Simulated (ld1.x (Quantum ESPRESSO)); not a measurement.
**Cutoff test, Rn (Z = 86), PAW**

radon, PAW, made with ld1.x (Quantum ESPRESSO) 7.5 (PW91, non-relativistic). Core [Xe] 4f14, reference 5d10 6s2 6p4 (charge +2). Waves: 6s (bound): rcut 1.55, rcutus 1.95 bohr; 6s channel at -0.35 Ry: rcut 1.55, rcutus 1.95 bohr; 6p (bound): rcut 1.60, rcutus 2.10 bohr; 6p channel at 3.35 Ry: rcut 1.60, rcutus 2.10 bohr; 5d (bound): rcut 1.35, rcutus 1.50 bohr; 5d channel at -4.9 Ry: rcut 1.35, rcutus 1.50 bohr. Local part: all-electron potential smoothed inside 1.94 bohr (lloc = -1). Core correction: Bessel-smoothed model core, default radius (core density twice the valence density). Augmentation charge: PSQ, inside the norm-conserving radii.

The pseudo-atom Hamiltonian at the reference potential is diagonalised in spherical Bessel functions j_l(qr) that vanish at 20 bohr, with q² up to the cutoff. All-electron valence levels (Ry): 6s -2.5493, 6p -1.8190, 5d -5.2426.

How do the lowest levels (Ry) of each channel move with the cutoff, and are there ghosts?

```
cutoff (Ry)     s #1     s #2     p #1     d #1     f #1     f #2  Σ f·Δε (mRy)
          8  -2.5402  -0.7827  -1.8177  -2.0059  -0.3813  -0.1995       32391.3
         18  -2.5490  -0.7888  -1.8189  -4.0144  -0.4008  -0.2063       12284.9
         35  -2.5494  -0.7888  -1.8191  -5.1637  -0.4033  -0.2072         789.5
         60  -2.5495  -0.7889  -1.8192  -5.2411  -0.4033  -0.2072          15.8
        100  -2.5495  -0.7889  -1.8192  -5.2425  -0.4033  -0.2072           1.6
        160  -2.5495  -0.7889  -1.8192  -5.2426  -0.4033  -0.2072           0.3
        400  -2.5495  -0.7889  -1.8192  -5.2426  -0.4033  -0.2072           0.0
```

Result: no extra level below or beside the all-electron valence levels (s, p, d, f tested); 10 mRy is reached at 70 Ry and 1 mRy at 120 Ry.

Time and hardware: the run behind this took 1.4 s of wall time on one thread (processor not recorded).
